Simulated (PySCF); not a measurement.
Someone meant to run PySCF with BLYP/def2-SV(P) on CHO (SMILES [CH]=O), doublet, geometry from GFN2-xTB.

Input for PySCF:
```python
from pyscf import gto, scf, dft

mol = gto.Mole()
mol.atom = '''
C 
O  1 1.180057
H  1 1.098253 2 127.292134
'''
mol.basis = 'def2-sv(p)'
mol.charge = 0
mol.spin = 2
mol.verbose = 4
mol.build()

mf = dft.UKS(mol)
mf.xc = 'blyp'
mf.kernel()
```

It wrote (shortened):

```
Traceback (most recent call last):
  File "input.py", line 13, in <module>
  File "site-packages/pyscf/gto/mole.py", line 2604, in build
  File "site-packages/pyscf/gto/mole.py", line 2392, in nelec
RuntimeError: Electron number 15 and spin 2 are not consistent
Note mol.spin = 2S = Nalpha - Nbeta, not 2S+1
```

### Question
Why isn't this the intended calculation, and what should change?

### Answer
spin was given the multiplicity 2S+1, but PySCF reads 2S. The program stops before any SCF cycle: `RuntimeError: Electron number 15 and spin 2 are not consistent`. Mend: spin=1.
```diff
 mol.charge = 0
-mol.spin = 2
+mol.spin = 1
 mol.build()
```
The mended run converges to -113.74374 Eh.
